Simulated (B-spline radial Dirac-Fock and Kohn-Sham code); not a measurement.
## X-ray emission lines of Mt¹²⁺

System: meitnerium as Mt¹²⁺, configuration [Rn] 5f11 (tabulated as the ground configuration, which this calculation does not bear out).

Calculated with a radial finite-basis atomic code, using relaxed Dirac-Fock hole states (ΔSCF) with Breit and QED corrections and a finite nucleus. A line energy is the difference of two single-hole energies; the list is a selection of electric-dipole transitions between resolved j subshells. Correlation and solid-state effects are left out.

```
 line  energy (eV)  wavelength (Å)
 Kβ2'     175444.4        0.070669
Kβ2''     174814.2        0.070923
  Kβ1     170430.4        0.072748
  Kβ3     168211.0        0.073708
  Kα1     151769.1        0.081693
  Kα2     142595.1        0.086948
  Lγ4      35371.1         0.35052
  Lγ6      34461.9         0.35977
  Lγ3      33916.3         0.36556
  Lγ2      33286.0         0.37248
  Lγ1      33217.9         0.37325
  Lγ5      31980.4         0.38769
  Lβ3      28902.3         0.42898
  Lβ1      28592.5         0.43363
  Lβ4      26682.9         0.46466
  Lβ5      25313.9         0.48979
   Lη      25117.7         0.49361
  Lβ7      24848.1         0.49897
  Lβ2      24148.8         0.51342
 Lβ15      24043.8         0.51566
```
